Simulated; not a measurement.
Values are calculated unless marked as measured or tabulated.
The actinium ion Ac+, 88 electrons, occupied as [Hg] 6p5.5 7s2 7p0.5 (fractional occupations, a model configuration). Level of theory: Dirac Kohn-Sham, PBE, spin-unpolarised, spherical densities, point nucleus; open shells are shared between the two j in proportion to 2j + 1 (a radial shooting solver on a logarithmic mesh with Libxc functionals).

Normalised radial functions P(r) = r R(r) (large component), r in bohr:

r	6p3/2
0.001757	0.0029
0.002862	0.0069
0.004662	0.0160
0.007595	0.0352
0.01237	0.0706
0.02016	0.1206
0.03283	0.1508
0.05349	0.0743
0.08714	-0.1343
0.142	-0.1700
0.2312	0.2025
0.3767	0.1457
0.6137	-0.4279
0.9997	0.0441
1.629	0.8184
2.653	0.5405
4.322	0.0987
7.041	0.0035
11.47	0.0000

6p3/2: eigenvalue -27.244 eV, 4 radial nodes at r = 0.0649, 0.183, 0.423, 0.978 bohr, <r> = 2.00 bohr, 90 % of the charge inside 2.87 bohr.

Cost: the calculation behind this took 0.29 s on one thread (processor not recorded).
